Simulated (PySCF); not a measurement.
PySCF input:

```python
from pyscf import gto, scf, dft

mol = gto.M(
    atom='''
    Ga    0.00000000    0.00000000    0.00000000
    ''',
    basis='def2-tzvpd',
    charge=-1,
    spin=2,
    symmetry='D2h',
    verbose=4,
)

mf = dft.UKS(mol, xc='m062x').density_fit(auxbasis='def2-universal-jkfit')
mf.grids.level = 4
mf.conv_tol = 1e-9
mf.max_cycle = 100
mf.max_memory = 1500
mf.kernel()
if not mf.converged:
    mf = mf.newton()
    mf.kernel(mf.make_rdm1())
mf.analyze()
```

Q: Predict the final energy.

A: -1924.79859 Eh (M06-2X/def2-TZVPD).
